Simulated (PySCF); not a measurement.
Computed XPS line lists of a few unrelated compounds.

Computed with PySCF, delta-SCF UKS SCAN, pcX-2 on the ionised atom, pcseg-1 elsewhere, spin-free X2C. Geometries: PBE0-D3(BJ)/def2-SVP; isolated species, one conformer each.

Line lists (1s up to Mg, 2p3/2 beyond; areas count atoms within a level, one atom standing for each set equivalent by bonding):
1. C 1s: 290.18 eV; N 1s: 404.69 eV; O 1s: 537.41 eV; Si 2p3/2: 107.12 (area 1), 107.28 (area 1) eV
2. C 1s: 290.39 (area 1), 290.42 (area 1) eV; Si 2p3/2: 106.83 (area 1), 107.67 (area 1) eV; Cl 2p3/2: 205.94 eV
3. C 1s: 290.27 (area 1), 290.69 (area 1), 290.94 (area 1) eV; F 1s: 692.12 eV; Si 2p3/2: 107.82 eV

Structures:
A. `[SiH3]/C=C/[SiH2]Cl`
B. `C=CC[SiH2]F`
C. `O([SiH3])[Si@H](C)N`

Q: Which list belongs to which compound?

A: 
- 1 = C: no other candidate has this set of levels. C 1s: 290.18 Si-methyl carbon; N 1s: 404.69 silicon-bound nitrogen; O 1s: 537.41 siloxane oxygen; Si 2p3/2: 107.12 oxygen-bound silicon, 107.28 oxygen-bound silicon.
- 2 = A: no other candidate has this set of levels. C 1s: 290.39 alkene CH carbon, 290.42 alkene CH carbon; Si 2p3/2: 106.83 SiH3 silicon, 107.67 chlorine-bound silicon; Cl 2p3/2: 205.94 silicon-bound chlorine.
- 3 = B: no other candidate has this set of levels. C 1s: 290.27 terminal =CH2 carbon, 290.69 sp3 carbon bound to silicon, 290.94 alkene CH carbon; F 1s: 692.12 silicon-bound fluorine; Si 2p3/2: 107.82 fluorine-bound silicon.

The 2p values aren't plain energy differences: one relaxed spin-free 2p hole is combined with a matrix within the shell (ground-state 2p orbital-energy differences and spin–orbit coupling). 2p3/2, the mean of its two sublevels, lies a third of the splitting below the shell's mean and 2p1/2 two thirds above it; the statistical areas are 2:1.

Timing: 3 timed runs behind this (inputs of 12 to 14 atoms) took 43 to 79 s of wall time each, on one thread of Arm Neoverse N1 or Arm Neoverse V2 (where recorded). Some hosts were shared, so the times are rough.
